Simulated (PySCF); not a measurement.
## Unknown compound

The spectra below were simulated for a compound C5H12O2Si.

¹H NMR (600 MHz, computed): δ 4.97 (m, 1H), 4.11 (m, 2H), 4.04 (m, 2H), 2.22 (m, 1H), 1.05 (t, 3H), 1.05 (m, 1H), 0.41 (m, 2H).

¹³C{¹H} NMR (computed): δ 66.3, 34.7, 9.0, 6.3.

No solvent model, non-relativistic, one computed conformer, equivalent nuclei averaged. Structure optimised with PBE0-D3(BJ)/def2-SVP; σ from GIAO-PBE0/pcSseg-1; PySCF 2.14.0 with density-fitted response routines.

References, each an isolated molecule treated in the same way: TMS for ¹H (31.27 ppm) and ¹³C (184.41 ppm).

Propose a structure and justify it.

Results:


1. Rings plus π bonds: 1 (1 ring in the answer).
2. 4 carbon signals for 5 carbons: some carbons are equivalent by symmetry or fast rotation.
3. Carbon types of the structure: 4 × CH2, 1 × CH3, leaving 1 H on heteroatoms.
4. δC 66.3: sp3 CH2 bonded to O; pulled downfield by the heteroatom.
5. δC 34.7: sp3 CH2 in a ring; aliphatic region, no heteroatom directly attached.
6. δC 9.0: sp3 CH2 bonded to Si; an electropositive neighbour leaves it electron-rich and shielded.
7. δC 6.3: methyl carbon; a saturated carbon with 1 carbon neighbour and no heteroatom attached.
8. δH 4.11, 4.04: hydrogen on an sp3 CH2 bonded to O; its carbon carries O, an electronegative neighbour.
9. δH 1.05: hydrogen on a methyl carbon.
10. δH 0.41: hydrogen on an sp3 CH2 bonded to Si; an electropositive neighbour shields it, as in TMS itself.

These data were computed for SMILES C1CCO[SiH](CC)O1.

The data come from this structure; uniqueness wasn't tested.

Shifts are as computed. Against solution values, carbons near 30 ppm lie about +2 ppm off and those near 130 ppm about +5 ppm. Of 1211 compounds with measured shifts, 218 miss one by over three times the rms of a fit or turn the order of signals round; such compounds aren't used in these exercises. No couplings were computed; multiplicities are counted from neighbouring protons, with m where these are inequivalent, close in shift, in a saturated or five-membered ring or joined by F or P, and br s for small geminal =CH2 splittings.

The PBE0/pcSseg-1 NMR shielding run behind this (20 atoms in its input) took 45 s of wall time on one thread of AMD EPYC 7R43, with a peak memory of 0.94 GiB. The host was shared, so the time is rough.
